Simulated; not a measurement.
The lawrencium ion Lr+ inside a hard spherical wall (all orbitals vanish at R), configuration held at [Rn] 5f14 7s2 and not refilled when levels cross. All-electron calculation, scalar-relativistic Kohn-Sham, LDA (Slater exchange, Perdew-Wang correlation), spin-polarised, spherical densities, point nucleus. Program: a radial shooting solver on a logarithmic mesh with Libxc functionals. Eigenvalues in eV for spin up, with the zero of energy where the potential of the charges vanishes at infinity; a dash marks a level that is unbound or too diffuse for the functional's potential to be trusted. A positive occupied level is held by the wall or, in an anion where self-interaction has pushed it up, behind a barrier. The pressure on the wall is -dE/dV.

| R (bohr) | E (hartree) | kinetic (hartree) | e(6s) | e(6p) | e(5f) | e(7s) | e(6d, empty) | e(7p, empty) | pressure (GPa) |
|---|---|---|---|---|---|---|---|---|---|
| free | -37531.0048 | 47008.447 | -79.448 | -38.057 | -19.920 | -11.774 | -8.338 | -6.077 | 0 |
| 20 | -37531.0048 | 47008.447 | -79.448 | -38.057 | -19.920 | -11.774 | -8.338 | -6.077 | < 0.0001 |
| 12 | -37531.0048 | 47008.447 | -79.448 | -38.057 | -19.920 | -11.774 | -8.338 | -6.072 | < 0.0001 |
| 8 | -37531.0032 | 47008.468 | -79.372 | -37.983 | -19.844 | -11.704 | -8.261 | -5.737 | 0.0883 |
| 3 | -37528.6920 | 47020.066 | -67.183 | -26.140 | -6.832 | 19.242 | 10.020 | 45.500 | 1090 |
| 2.5 | -37524.8640 | 47037.207 | -56.132 | -13.585 | 5.727 | 55.858 | 29.311 | 95.344 | 4820 |
| 2 | -37511.8702 | 47089.898 | -28.505 | 21.590 | 35.334 | 152.20 | 80.148 | 215.58 | 27600 |
| 1.5 | -37455.8063 | 47295.728 | 68.293 | 149.60 | 118.05 | 452.25 | 247.83 | 565.05 | 239000 |

Run times: 8 timed runs behind this took 0.37 to 0.46 s of wall time each (median 0.42 s), on one thread (processor not recorded).
